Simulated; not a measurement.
The sulfur ion S+, configuration [He] 2s2 2p5 3s2 3p3 4s1 (not the ground configuration).

Method: scalar-relativistic Kohn-Sham, MS2 meta-GGA, spin-polarised, spherical densities, finite nucleus; open shells are filled with parallel spins first; meta-GGA in the generalised Kohn-Sham scheme; Fermi nuclear charge, rms radius 3.2611 fm; computed with a radial shooting solver on a logarithmic mesh with Libxc functionals.

Energy parts (eV):
total: -10677.985
kinetic: 10721.056
electron-nucleus: -25024.968
Hartree: 4285.927
exchange-correlation: -660.001

Orbitals (lengths in bohr, moments of r in powers of bohr):
1s up: occ. 1; eigenvalue (eV) -2471.376; <1/r> 15.67
1s down: occ. 1; eigenvalue (eV) -2468.555; <1/r> 15.68
2s up: occ. 1; eigenvalue (eV) -258.5554; <1/r> 3.166
2s down: occ. 1; eigenvalue (eV) -253.4597; <1/r> 3.140
2p up: occ. 3; eigenvalue (eV) -202.6983; <1/r> 3.050
2p down: occ. 2; eigenvalue (eV) -196.7126; <1/r> 3.030
3s up: occ. 1; eigenvalue (eV) -39.3156; <1/r> 0.9222
3s down: occ. 1; eigenvalue (eV) -33.7803; <1/r> 0.9062
3p up: occ. 3; eigenvalue (eV) -26.3194; <1/r> 0.8251
3p down: occ. 0; eigenvalue (eV) -21.4571; <1/r> 0.7951
3d up: occ. 0; eigenvalue (eV) -8.8143; <1/r> 0.5695
4s up: occ. 1; eigenvalue (eV) -8.0840; <1/r> 0.2991
4p up: occ. 0; eigenvalue (eV) -5.7005; <1/r> 0.2606

The highest occupied level is 4s up at -8.084 eV. The configuration is held as typed, so some empty levels lie below it. The density falls to 0.001 e/bohr^3 at r = 4.64 bohr. Summed over all electrons, <r^2> = 36.36 bohr^2, which gives a Langevin (diamagnetic) susceptibility term of -28.8 x 10^-6 cm^3/mol.

Timing: the calculation behind this took 0.18 s of wall time on one thread (processor not recorded).
